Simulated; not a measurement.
Gas-phase electronic energies from the program, PBE0-D4/def2-TZVP geometries. CBS: MP2 limit from def2 TZ/QZ plus the TZ coupled-cluster correction, frozen cores. This one scheme is used for every species. For Ge outer-core shells are correlated without core-valence functions, which leaves a few kJ/mol of doubt a bond. Scalar relativity is left out up to krypton. Each species was taken in one conformer, which may not be the lowest.

Reaction (ligand exchange at a Ge–C bond): `[CH3][GeH]([F])[CH]=O` + tert-butylamine → `[CH3][GeH]([F])[NH]C(C)(C)C` + `C=O`

```tsv
species	HF/CBS(def2) energy (Eh)
`[CH3][GeH]([F])[CH]=O`	-2328.50917
`CC(C)(C)N`	-212.42215
`[CH3][GeH]([F])[NH]C(C)(C)C`	-2427.02383
`C=O`	-113.92387
```

Question: Work out ΔE.

Answer: ΔE = (-2427.02383) + (-113.92387) − (-2328.50917) − (-212.42215) = -0.01638 Eh = -0.45 eV. CCSD(T)/CBS gives -0.53 eV.

Largest T1 diagnostic among the species: 0.015.

From PBE to PBE0 (25 % exact exchange), in def2-TZVPP and without D4, ΔE moves by −0.07 eV. In def2-TZVPP, CCSD(T) changes the Hartree–Fock value by −0.08 eV (the triples alone add −0.01 eV) and MP2 changes it by −0.14 eV.

Wall-clock times of runs on species here: PBE0-D4/def2-TZVP vibrational analysis (2 runs), 4 s to 5.1 min each. They ran on 2 to 4 threads (processor not recorded). Development build of the program.
